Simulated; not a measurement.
Ideal-gas functions of `BC=NB` at 600 K and 1 bar, from a frequency run at PBE0-D4/def2-TZVP.

Molar mass 52.68 g/mol, point group Cs (symmetry number 1), electronic degeneracy 1, moments of inertia 15.271, 106.677, 117.49 u Å². Harmonic wavenumbers (cm⁻¹, unscaled): 101, 156, 339, 439, 442, 802, 871, 914, 922, 1002, 1036, 1057, 1221, 1231, 1412, 1882, 2570, 2602, 2647, 2699, 3038.

Use S(trans) = R[1.5 ln M + 2.5 ln T − 1.1517]; rotational temperatures θ = 24.2544 K / I; S(rot) = R[ln(√π/σ · √(T³/θAθBθC)) + 1.5]; for each mode x = 1.438777 ν̃/T, S = R[x/(eˣ − 1) − ln(1 − e⁻ˣ)] and H = RT x/(eˣ − 1); 1 cm⁻¹ = 0.0119627 kJ/mol; R = 8.31446 J/(mol·K).

**Question.** By hand: the entropy, in J/(mol·K).

**Answer.** Translation 172.8. Rotation: θ = 1.5883, 0.2274, 0.2064 K, giving 107.8. Vibration, mode by mode: 20.12, 16.54, 10.26, 8.26, 8.21, 4.05, 3.55, 3.28, 3.23, 2.78, 2.60, 2.50, 1.83, 1.80, 1.27, 0.51, 0.13, 0.12, 0.11, 0.10, 0.05, in all 91.3. Electronic 0.0. Sum 371.9 J/(mol·K).

**Question.** By hand: H − E and G − E in kJ/mol, counted from the electronic energy.

**Answer.** Zero-point energy ½ × 27383 × 0.0119627 = 163.8; thermal vibration 29.4; translation, rotation and pV give 4 RT = 20.0. H − E = 213.2 kJ/mol, and G − E = 213.2 − 600 × 371.9/1000 = -9.9 kJ/mol.

Vibration gives 25 % of the entropy, 20.1 J/(mol·K) of it from the mode under 150 cm⁻¹: soft modes count most, and the harmonic formula is weakest for them.

Wall times of runs on this molecule (9 atoms): PBE0-D4/def2-TZVP relaxation, 25 s; PBE0-D4/def2-TZVP vibrational analysis, 92 s. They ran on 2 threads of Arm Neoverse V1. The hosts were shared, so the times are rough. The program was a development build.
